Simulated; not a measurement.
Reactions of H2S2Sn, SMILES `[SH][Sn][SH]`.

Calculated with an electronic-structure code (gas phase, PBE0-D4/def2-TZVP geometries, no zero-point term in ΔE). CCSD(T)/CBS is the MP2 limit (def2-TZVPP, def2-QZVPP) plus CCSD(T) − MP2 in def2-TZVPP, frozen cores. def2 core potentials past Kr. For Ga, Mg, Sn outer-core shells are correlated without core-valence functions, which leaves a few kJ/mol of doubt a bond. Scalar relativity is left out up to krypton. One conformer a species, not always the lowest. Close contacts that the SMILES don't draw, and that count in the energies: S···B 2.15 Å in `CBCS`.

**Question.** Order these by ΔE at CCSD(T)/CBS, lowest first. (Estimate.)
A. `[SH][Sn][SH]` + `OCCCCl` → `[SH][Sn][Cl]` + `OCCCS`
B. `[SH][Sn][SH]` + `CC(C)OBS` → `CC(C)[O][Sn][SH]` + `SBS`
C. `[SH][Sn][SH]` + `[NH2][Ga]([F])[Cl]` → `[SH][Sn][Cl]` + `[NH2][Ga]([F])[SH]`
D. `[SH][Sn][SH]` + `CBCF` → `[F][Sn][SH]` + `CBCS`
E. `[SH][Sn][SH]` + `C[S][Mg][NH2]` → `C[S][Sn][SH]` + `[NH2][Mg][SH]`
F. `[SH][Sn][SH]` + `O=CC(O)F` → `[OH][Sn][SH]` + `O=CC(F)S`
G. `[SH][Sn][SH]` + `CC(C)OB(S)Cl` → `CC(C)[O][Sn][SH]` + `SB(S)Cl`

**Answer.** D (-64.6 kJ/mol), A (-38.2 kJ/mol), E (-21.8 kJ/mol), C (-7.9 kJ/mol), F (+47.2 kJ/mol), B (+86.6 kJ/mol), G (+97.7 kJ/mol).

Largest T1 diagnostic: 0.017, for `[OH][Sn][SH]`.

Wall-clock times of runs on species here: PBE0-D4/def2-TZVP vibrational analysis (12 runs), 10 s to 3.7 min each. They ran on 2 to 4 threads of various AMD EPYC, Arm Neoverse and Intel Xeon processors (where recorded). Some shared hosts; development build.
